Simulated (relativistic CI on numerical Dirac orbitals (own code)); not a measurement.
Method of calculation: Dirac-Coulomb-Breit CI, separate exchange-only KLI orbitals for each configuration, a model potential for QED, unscaled Slater integrals (own radial code, finite nucleus).

The strongest absorption lines from the ground level of an ion, among the configurations computed and to levels below about 327 eV (vacuum wavelength in nm, gf): 3.7977 (0.083), 3.8010 (0.033), 3.8101 (0.37), 3.8150 (0.51), 3.8376 (0.084), 3.8394 (0.4), 3.8474 (0.027), 3.8780 (0.037).

Problem. Which ion is it?
A. Pa42+
B. Fr38+
C. Es50+
D. Pa40+

Solution. A. Pa42+ has 49 electrons and the ground level 4s2.4p6.4d10.4f3 4I°_9/2; the strongest line goes to 4s2.4p6.4d9.4f4 4H_9/2. The pattern of lines fixes the number of electrons, and along that sequence the line energies rise steadily with the charge (about as its square where n changes within one kind of shell, about linearly where n is kept but much faster in heavy ions where fine structure, which grows about as Z⁴, sets the gap, and irregularly where shells cross), which fixes Z. Configurations outside the model, such as inner-shell arrays, can give stronger lines. At this charge energies of transitions that change n are usually good to better than 1 %, and those within a shell (Δn = 0) to a few per cent.

LS names give the leading component of a level, which can be under half, so a name can repeat, a term be missing and a line seem to break the LS rules.

The run behind this took 1.4 s of wall time on one thread (processor not recorded).
